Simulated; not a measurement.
The cluster FeC₄⁺. Total charge 1; doublet. Geometry PBE-D4/def2-SVP.

| atom | x (Å) | y (Å) | z (Å) |
| --- | --- | --- | --- |
| Fe1 | -0.296 | 0.438 | -0.925 |
| C2 | 0.165 | -0.910 | 0.351 |
| C3 | 0.051 | 1.599 | 0.520 |
| C4 | -0.159 | -1.441 | -0.853 |
| C5 | 0.239 | 0.314 | 0.907 |

At PBE-D4/def2-SVP, PBE-D4/def2-TZVP, revPBE-D4/def2-TZVP, r2SCAN-D4/def2-TZVP and others the charge 1 doublet is spin-contaminated (final ⟨S²⟩ up to 1.69, 0.75 for a pure state). No other spin state of charge 1 was run. Another isomer (doublet) lies 0.73 eV lower at PBE0-D4/def2-TZVP; other spin states weren't run for this one.

Problem. Estimate the α-spin orbital energies around the gap (eV) with PBE-D4/def2-SVP, PBE-D4/def2-TZVP, revPBE-D4/def2-TZVP, r2SCAN-D4/def2-TZVP, PBE0-D4/def2-TZVP.

Solution. 
```csv
orbital,PBE-D4/def2-SVP,PBE-D4/def2-TZVP,revPBE-D4/def2-TZVP,r2SCAN-D4/def2-TZVP,PBE0-D4/def2-TZVP
HOMO−5,-15.80,-15.71,-15.64,-16.07,-17.30
HOMO−4,-15.17,-15.06,-14.98,-15.49,-17.08
HOMO−3,-14.71,-14.76,-14.71,-15.06,-16.16
HOMO−2,-13.88,-13.75,-13.69,-14.27,-15.82
HOMO−1,-13.30,-13.23,-13.16,-13.63,-15.44
HOMO,-12.81,-12.75,-12.68,-12.94,-14.06
LUMO,-12.10,-12.01,-11.91,-11.93,-11.09
LUMO+1,-11.34,-11.24,-11.14,-11.18,-10.37
LUMO+2,-9.72,-9.73,-9.61,-9.46,-8.68
LUMO+3,-9.54,-9.47,-9.35,-8.95,-7.98
LUMO+4,-8.75,-8.75,-8.64,-8.35,-7.31
LUMO+5,-6.15,-6.17,-6.08,-5.73,-5.11
β HOMO,-12.49,-12.38,-12.31,-12.59,-13.93
β LUMO,-11.44,-11.37,-11.24,-10.58,-8.98
```

Wall time of the runs with 5 atoms in the input: PBE-D4/def2-SVP single point, 6.5 s; revPBE-D4/def2-TZVP single point, 14 s; PBE-D4/def2-TZVP single point, 16 s; PBE0-D4/def2-TZVP single point, 25 s; r2SCAN-D4/def2-TZVP single point, 43 s. They ran on 4 threads of Intel Xeon at 2.5 GHz. This isn't a like-for-like benchmark. The hosts were shared, and the program was a development build.
